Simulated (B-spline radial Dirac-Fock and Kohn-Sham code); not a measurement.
**Scattering functions of Ga³⁺**

System: the Ga³⁺ ion, [Ar] 3d9 4s1 (not the ground configuration).

The run's input, task.json:

```json
{"items": [{
  "Z": 31,
  "q": 3,
  "cfg": [[1, 0, 2], [2, 0, 2], [2, 1, 6], [3, 0, 2], [3, 1, 6], [3, 2, 9], [4, 0, 1]],
  "A": 69,
  "rrms": 3.9973,
  "do": ["scatter"],
  "s": [0.0, 0.09, 0.1, 0.12, 0.14, 0.17, 0.2, 0.23, 0.28, 0.33, 0.39, 0.46, 0.54, 0.64, 0.76, 0.9, 1.07, 1.26, 1.49, 1.77, 2.09, 2.48, 2.93],
  "pz": [0, 0.1, 0.2, 0.3, 0.4, 0.5, 0.6, 0.8, 1.0, 1.2, 1.4, 1.6, 1.8, 2.0, 2.5, 3.0, 4.0, 5.0, 7.0, 10.0, 15.0, 20.0, 30.0, 40.0, 60.0, 100.0],
  "hv_scatter": [1000, 2000, 5000, 17479.3, 50000, 100000, 200000, 500000]
}]}
```

Command: `python xray_run.py task.json out`

These are calculated numbers from a radial B-spline solver; the model is Dirac-Fock orbitals of the configuration average with a finite nucleus. f₀ is the Fourier transform of the spherical electron density, S the Waller-Hartree incoherent function, and s = sin θ/λ. The electron scattering factor follows from the Mott-Bethe formula f_e = 0.023934 Å⁻¹·(Z − f₀)/s².

```tsv
s (Å⁻¹)	f₀	S	f_e (Å)
0	28.000	0.000	–
0.09	27.146	1.019	11.389
0.1	26.956	1.225	9.678
0.12	26.532	1.667	7.426
0.14	26.055	2.133	6.038
0.17	25.260	2.853	4.753
0.2	24.395	3.581	3.952
0.23	23.484	4.309	3.401
0.28	21.915	5.521	2.773
0.33	20.338	6.728	2.343
0.39	18.493	8.140	1.968
0.46	16.469	9.690	1.644
0.54	14.388	11.305	1.364
0.64	12.194	13.100	1.099
0.76	10.170	14.965	0.863
0.9	8.529	16.774	0.664
1.07	7.271	18.500	0.496
1.26	6.400	19.955	0.371
1.49	5.658	21.283	0.273
1.77	4.877	22.526	0.200
2.09	4.035	23.625	0.148
2.48	3.142	24.615	0.108
2.93	2.374	25.398	0.080
```

f₀ starts at the number of electrons, 28, and has fallen to half at s ≈ 0.56 Å⁻¹. The sum of ⟨r²⟩ over the electrons is 15.00 bohr². For an ion f_e diverges as s goes to zero, because of the net charge.
